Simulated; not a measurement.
Someone proposes this structure and relaxes it. Si(Me)2Cl2, multiplicity 3.

```xyz
11

C      1.4689    -0.5848    -0.3773
Si     0.0341     0.6566    -0.0919
C     -1.5087    -0.1761     0.5621
Cl     0.6233     2.1037     1.1882
Cl    -0.3834     1.6157    -1.9162
H      1.1997    -1.3549    -1.0957
H      2.3741    -0.0602    -0.7761
H      1.7180    -1.0561     0.5317
H     -2.3328     0.5189     0.6778
H     -1.8702    -0.9660    -0.1797
H     -1.3231    -0.6967     1.4770
```
Charge 0, spin multiplicity 3.

### Question
Describe the outcome of relaxing it with B3LYP (VWN5)/def2-TZVP, unrestricted as run.

### Answer
After 62 energy evaluations the energy has fallen by 66.9 kcal/mol and it ends as separated C2H6ClSi + Cl (closest contact Cl5···H10 3.7 Å), SMILES C[Si](C)Cl.[Cl]. Against the intended bonding: No longer counted as bonds: Si2–Cl5 (2.10 → 5.01 Å). The end point (Cs): very flat minimum (lowest mode 6 cm⁻¹; its symmetry is not resolved).

Final geometry:
```xyz
11

C      1.5279    -0.2811    -0.2735
Si     0.2998     0.7726     0.6848
C     -1.4460     0.0775     0.6074
Cl     0.8996     0.8170     2.6906
Cl    -1.2053     0.3128    -4.0675
H      1.2498    -0.3129    -1.3296
H      2.5383     0.1216    -0.1942
H      1.5339    -1.3043     0.1151
H     -2.1382     0.6856     1.1908
H     -1.7939     0.0539    -0.4280
H     -1.4659    -0.9424     1.0039
```

At this level the state lies 108.4 kcal/mol above the end found at multiplicity 1. At the end point <S²> = 2.00. Which piece holds the spin is not read from the run. Distances between the pieces and their soft modes are only loosely converged. Bonds are judged by distance (1.2 times the sum of covalent radii, 1.32 for bridging hydrogen, 1.5 where pieces are held stiffly; atoms across a flat four-ring of two O, N, S or halogen bridges, and doubly bridged s-block atoms, are not joined).
